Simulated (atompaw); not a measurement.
How hard is this S PAW (atompaw) potential?

* Element: sulfur
* Generator: atompaw 4.2.0.5
* Type: PAW
* Functional: LDA (PW92)
* Relativity: scalar-relativistic
* Frozen core: [Ne]
* Valence charge: 6
* Reference configuration: 3s1 3p5
* Partial waves: 3s (bound): rc 1.10 bohr; 3s channel at 0.6 Ry: rc 1.90 bohr; 3p (bound): rc 1.80 bohr; 3p channel at 1.55 Ry: rc 1.90 bohr; 3d channel at 0.3 Ry: rc 1.90 bohr; 3d channel at 1.65 Ry: rc 1.90 bohr
* Local potential: ultrasoft scheme with l = 3 at 0 Ry, radius 1.30 bohr
* Core correction: smooth core density matched at 1.35 bohr
* Augmentation charge: sinc compensation charge, radius 1.90 bohr; PAW radius 1.90 bohr; waves and projectors: custom polynom2 7 10 vanderbiltortho

The pseudo-atom Hamiltonian at the reference potential is diagonalised in spherical Bessel functions j_l(qr) that vanish at 20 bohr, with q² up to the cutoff. All-electron valence levels (Ry): 3s -1.3197, 3p -0.5621.

Question: How do the lowest levels (Ry) of each channel move with the cutoff, and are there ghosts?

Answer:

| cutoff (Ry) | s #1 | s #2 | p #1 | d #1 | d #2 | f #1 | Σ f·Δε (mRy) |
| --- | --- | --- | --- | --- | --- | --- | --- |
| 8 | -1.2933 | -0.0275 | -0.5306 | 0.0715 | 0.1545 | 0.1177 | 183.8 |
| 15 | -1.3015 | -0.0275 | -0.5615 | 0.0712 | 0.1512 | 0.1177 | 21.1 |
| 21 | -1.3141 | -0.0276 | -0.5621 | 0.0711 | 0.1508 | 0.1177 | 5.6 |
| 35 | -1.3179 | -0.0276 | -0.5621 | 0.0711 | 0.1508 | 0.1177 | 1.7 |
| 45 | -1.3182 | -0.0276 | -0.5621 | 0.0711 | 0.1508 | 0.1177 | 1.4 |
| 60 | -1.3184 | -0.0276 | -0.5621 | 0.0711 | 0.1508 | 0.1177 | 1.2 |
| 80 | -1.3185 | -0.0276 | -0.5621 | 0.0711 | 0.1508 | 0.1177 | 1.1 |
| 110 | -1.3187 | -0.0276 | -0.5621 | 0.0711 | 0.1508 | 0.1177 | 0.9 |
| 400 | -1.3196 | -0.0276 | -0.5621 | 0.0711 | 0.1508 | 0.1177 | 0.0 |

Result: no extra level below or beside the all-electron valence levels (s, p, d, f tested); 10 mRy is reached at 21 Ry and 1 mRy at 90 Ry.

The atompaw run behind this needed 1.9 s of wall time on one thread (processor not recorded).
